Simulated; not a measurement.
Values are calculated unless marked as measured or tabulated.
Os2+, configuration [Kr] 4d10 4f14 5s2 5p4 5d6 6p2 (not the ground configuration). Level of theory: scalar-relativistic Kohn-Sham, SCAN, spin-polarised, spherical densities, finite nucleus; open shells are filled with parallel spins first (spin-orbit coupling, left out, can overturn this in heavy ions); meta-GGA in the generalised Kohn-Sham scheme; Fermi nuclear charge, rms radius 5.4126 fm (a radial shooting solver on a logarithmic mesh with Libxc functionals).

Normalised radial functions P(r) = r R(r), r in bohr:

r	4f down
0.003476	0.0000
0.005485	0.0000
0.008654	0.0001
0.01365	0.0003
0.02154	0.0017
0.03399	0.0081
0.05362	0.0350
0.08393	0.1279
0.1324	0.3844
0.2089	0.8570
0.3296	1.3131
0.5201	1.2842
0.8206	0.7753
1.295	0.2703
2.026	0.0479
3.197	0.0029
5.044	0.0000
7.958	0.0000

4f down: eigenvalue -84.106 eV, 0 radial nodes, <r> = 0.549 bohr, 90 % of the charge inside 0.891 bohr.

Empty levels of this run are not shown, since the potential may be unsettled where no density lies.

Timing: the calculation behind this took 0.29 s of wall time on one thread (processor not recorded).
